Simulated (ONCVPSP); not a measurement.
## U: from the effect back to the setting (ONCV)

Base potential:

| Quantity | Value |
| --- | --- |
| Element | uranium (U) |
| Generator | ONCVPSP 4.0.1 |
| Type | optimised norm-conserving Vanderbilt (ONCV) |
| Functional | PBE |
| Relativity | scalar-relativistic |
| Frozen core | [Xe] 4f14 5d10 |
| Valence charge | 14 |
| Reference configuration | 5f3 6s2 6p6 6d2 7s1 |
| Partial waves | 6s+7s: rc 2.35 bohr, ncon 4, nbas 7, qcut 5.5 1/bohr, 2 projectors; 6p: rc 1.95 bohr, ncon 5, nbas 10, qcut 4.9 1/bohr, 2 projectors, debl 1.6 Ha; 6d: rc 3.80 bohr, ncon 4, nbas 9, qcut 3.8 1/bohr, 2 projectors, debl 0.7 Ha; 5f: rc 1.15 bohr, ncon 4, nbas 7, qcut 8.4 1/bohr, local |
| Local potential | the f channel |
| Core correction | polynomial model core, fcfact 0.7 |

Cutoffs, loose and tight: the cutoffs (Ha) at which the residual kinetic energy of the hardest occupied pseudo-wave falls to 1 and 0.1 mHa per electron. They do not see the model core or the augmentation charge, which bear on the density cutoff. Test errors are all-electron minus pseudo excitation energies from the reference, over the configurations 5f3 6s2 6p6 6d1 7s2; 5f3 6s2 6p6 6d1 7s1; 5f3 6s2 6p6 6d1 7s0; 5f4 6s2 6p6 6d1 7s0; variants that change the core or the reference have their own tests.

Only the scale of all radii but the core radius (base = 1) is moved (2 further runs of the sweep failed or gave no value and are left out):

| scale of all radii but the core radius (base = 1) | cutoff, loose | cutoff, tight | bound ghosts | largest test error (meV) |
| --- | --- | --- | --- | --- |
| 0.92 | 162 Ha | 187 Ha | s, p | -103 |
| 1.02 | 129 Ha | 150 Ha | s, p | -97 |
| 1.08 | 117 Ha | 136 Ha | s, p, d | -95 |
| 1.14 | 101 Ha | 120 Ha | s, p, d | -101 |
| 1.32 | 50 Ha | 86 Ha | s | -89 |

Problem. One more run gave cutoff, loose: 78 Ha; cutoff, tight: 98 Ha; bound ghosts: s, d, p; largest test error (meV): -103. Which value of the scale of all radii but the core radius (base = 1) was used?

Solution. 1.25. The loose cutoff moves one way along this sweep, from 162 Ha at 0.92 to 50 Ha at 1.32, which places the run between 1.14 and 1.32.

Run times: 7 timed runs behind this needed 5.2 to 6.1 s of wall time each (median 5.4 s), on one thread (processor not recorded).
